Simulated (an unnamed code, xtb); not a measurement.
CH3CdFS: which of two structures lies lower

Structure X is a singlet given by its coordinates and structure Y is `C[S][Cd][F]`, a singlet. Both are isolated molecules in the gas phase, relaxed with PBE0-D4/def2-SVP; the shapes shown needn't be the lowest conformers.

X (Å):

```xyz
7

C    -0.6680    1.2497   -0.3482
Cd    0.5817   -0.3515    0.2014
F     0.7776   -3.3301    0.6625
S     1.9806   -2.1822    0.8219
H    -1.5634    1.2668    0.2897
H    -0.1303    2.2017   -0.2296
H    -0.9783    1.1456   -1.3978
```

Close contacts (Å): C1–Cd2 2.10, Cd2–S4 2.39, F3–S4 1.67, C1–H5 1.10, C1–H6 1.10, C1–H7 1.10.

Y (Å):

```xyz
7

C    -0.3864    1.2181    0.2163
Cd    0.7884   -1.8164    0.3266
F     0.4316   -3.7115    0.1777
S     1.2484    0.4558    0.5113
H    -1.1263    0.9292    0.9752
H    -0.2277    2.3034    0.2897
H    -0.7769    0.9973   -0.7864
```

Problem. Estimate E(Y) − E(X) at the level CCSD(T)/def2-SVP + ΔMP2/def2-TZVPP.

Solution. Calculated at CCSD(T)/def2-SVP + ΔMP2/def2-TZVPP: E(Y) − E(X) = −35.4 kcal/mol, so structure Y lies lower.

Level by level:

```json
{"level": "PBE0-D4/def2-SVP", "geometry": "PBE0-D4/def2-SVP", "E(Y) − E(X) (kcal/mol)": "−37.9", "departure from the last row (kcal/mol)": "−2.4", "job, with rough time for the two": "optimisation, 28 s"}
{"level": "HF/def2-SVP", "geometry": "PBE0-D4/def2-SVP", "E(Y) − E(X) (kcal/mol)": "−42.3", "departure from the last row (kcal/mol)": "−6.8", "job, with rough time for the two": "part of the CCSD(T) run"}
{"level": "MP2/def2-SVP", "geometry": "PBE0-D4/def2-SVP", "E(Y) − E(X) (kcal/mol)": "−40.0", "departure from the last row (kcal/mol)": "−4.5", "job, with rough time for the two": "part of the CCSD(T) run"}
{"level": "CCSD(T)/def2-SVP", "geometry": "PBE0-D4/def2-SVP", "E(Y) − E(X) (kcal/mol)": "−38.5", "departure from the last row (kcal/mol)": "−3.0", "job, with rough time for the two": "single point"}
{"level": "CCSD(T)/def2-SVP + ΔMP2/def2-TZVPP", "geometry": "PBE0-D4/def2-SVP", "E(Y) − E(X) (kcal/mol)": "−35.4", "departure from the last row (kcal/mol)": "", "job, with rough time for the two": "single point, 15 s"}
```

None of the levels shown reverses the order. The largest departure from CCSD(T)/def2-SVP + ΔMP2/def2-TZVPP is that of HF/def2-SVP, 6.8 kcal/mol. A small imaginary or near-zero mode remains, so no thermal terms are given. Levels run at GFN2-xTB geometries aren't shown. The last row adds to CCSD(T) the change of the MP2 difference between the two basis sets, here +3.0 kcal/mol, a large step that makes the value less sure.

The correlated steps freeze 7 core orbitals. Atoms past krypton carry core potentials in the def2 sets and no spin–orbit term is included. Programs: unnamed code; the last row on 2 threads of Intel(R) Xeon(R) 6975P-C (Granite Rapids) on a shared host.

Hardware: 2 threads of Intel Xeon 6975P-C (Granite Rapids). The machines were shared, so the times are rough. The unnamed code was a development build.
